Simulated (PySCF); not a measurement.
C₂H₃Cl₂FSi₂, singlet, at a GFN2-xTB geometry, with bond 10-5 at 2.4 times its length. Base run: CASSCF(4,6)/STO-3G (PySCF).

Here is a job for PySCF.
```python
from pyscf import gto, scf, mcscf
import numpy

mol = gto.Mole()
mol.atom = '''
    Si    3.317651   -0.367196   -0.123160
    F     3.743806   -1.232489   -1.410673
    C     1.471582   -0.230129   -0.169640
    C     0.265028   -0.139332   -0.196824
    Si   -1.578603    0.007504   -0.223327
    Cl   -2.300911   -0.839952    1.461091
    Cl   -2.052603    1.970011   -0.260255
    H     3.936358    0.935868   -0.306165
    H     3.748239   -1.143776    1.028270
    H    -2.915013   -1.590293   -3.024910
'''
mol.basis = 'sto-3g'
mol.charge = 0
mol.spin = 0
mol.verbose = 3
mol.build()

mf = scf.RHF(mol)
mf.kernel()
mc = mcscf.CASSCF(mf, 6, 4)
mc.fix_spin_(ss=0.0)
mc.kernel()
occ = numpy.linalg.eigvalsh(mc.fcisolver.make_rdm1(mc.ci, mc.ncas, mc.nelecas))[::-1]
ss = mc.fcisolver.spin_square(mc.ci, mc.ncas, mc.nelecas)[0]
print('natural occupations', occ.round(4), ' <S^2>', round(ss, 4))
```

Each row names what was changed in the base input (with any setting that the change needs).

```tsv
change	ΔE vs base (kcal/mol)	natural occupations	<S^2> of the state	outcome
base	0.000	1.92 1.14 0.86 0.08 0.00 0.00	0.00	converged
orbitals = fixed (CASCI); correction = SC-NEVPT2	___	1.98 1.15 0.85 0.02 0.00 0.00	0.00	converged
conv_tol = 1e-5	0.004	1.92 1.14 0.86 0.08 0.00 0.00	0.00	converged
solver = newton	0.000	1.92 1.14 0.86 0.08 0.00 0.00	0.00	converged
orbitals = fixed (CASCI)	21.64	1.98 1.15 0.85 0.02 0.00 0.00	0.00	converged
active space = 2 electrons, 3 orbitals	___	___	0.00	converged
state_average = 2 states	___	-	-	converged
correction = SC-NEVPT2	-122.1	1.92 1.14 0.86 0.08 0.00 0.00	0.00	converged
active space = 4 electrons, 3 orbitals	-	-	-	not converged
active space = 4 electrons, 4 orbitals	0.90	1.92 1.14 0.86 0.08	0.00	converged
start = MP2 natural orbitals	0.001	1.92 1.14 0.86 0.08 0.00 0.00	0.00	converged
```

Task: Complete the blanks.

Result: 
- orbitals = fixed (CASCI); correction = SC-NEVPT2, ΔE vs base (kcal/mol): -132.0
- active space = 2 electrons, 3 orbitals, ΔE vs base (kcal/mol): 20.87
- active space = 2 electrons, 3 orbitals, natural occupations: 1.14 0.86 0.00
- state_average = 2 states, ΔE vs base (kcal/mol): 2.28

Active orbitals are taken around the Fermi level unless the row says otherwise; CASSCF can end in different local minima, and two programs can end on different orbitals. State-averaged rows give the lowest state.
